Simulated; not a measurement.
Results of a calculation; reference values are marked as such.
The nuclear charge of neutral bismuth is varied continuously with 83 electrons held in [Hg] 6p3. Level of theory: scalar-relativistic Kohn-Sham, SCAN, spin-polarised, spherical densities, finite nucleus; open shells are filled with parallel spins first (spin-orbit coupling, left out, can overturn this in heavy ions); meta-GGA in the generalised Kohn-Sham scheme; Fermi nuclear charge, rms radius 5.5211 fm (a radial shooting solver on a logarithmic mesh with Libxc functionals). By the Hellmann-Feynman theorem dE/dZ = E(electron-nucleus)/Z, the electronic potential at the nucleus (averaged over a nucleus of fixed radius). The scalar-relativistic energy here is not variational (the density holds large components alone), so the two differ by a part that grows with Z.

Z     E (hartree)  E(electron-nucleus)/Z (hartree)  HOMO  e(HOMO) (eV)  <r> HOMO (bohr)
82.8  -21396.9537                         -645.682    6p        -4.058            3.088
82.9  -21462.2302                         -646.919    6p        -4.799            3.029
83    -21527.6335                         -648.158    6p        -5.562            2.976
83.1  -21593.1641                         -649.397    6p        -6.348            2.925
83.2  -21658.8212                         -650.637    6p        -7.154            2.878
83.3  -21724.6060                         -651.877    6p        -7.980            2.834
83.4  -21790.5177                         -653.118    6p        -8.825            2.792
83.5  -21856.5565                         -654.360    6p        -9.689            2.753
83.6  -21922.7231                         -655.603    6p       -10.571            2.716
83.7  -21989.0173                         -656.847    6p       -11.471            2.680
83.8  -22055.4389                         -658.092    6p       -12.387            2.646
83.9  -22121.9880                         -659.337    6p       -13.320            2.614
84    -22188.6652                         -660.584    6p       -14.270            2.583

The central difference of E at Z = 83 is -654.669 hartree, to compare with the third column; the second derivative is -12.7 hartree.

Cost: 13 timed runs behind this needed 0.36 to 0.41 s of wall time each (median 0.38 s), on one thread (processor not recorded).
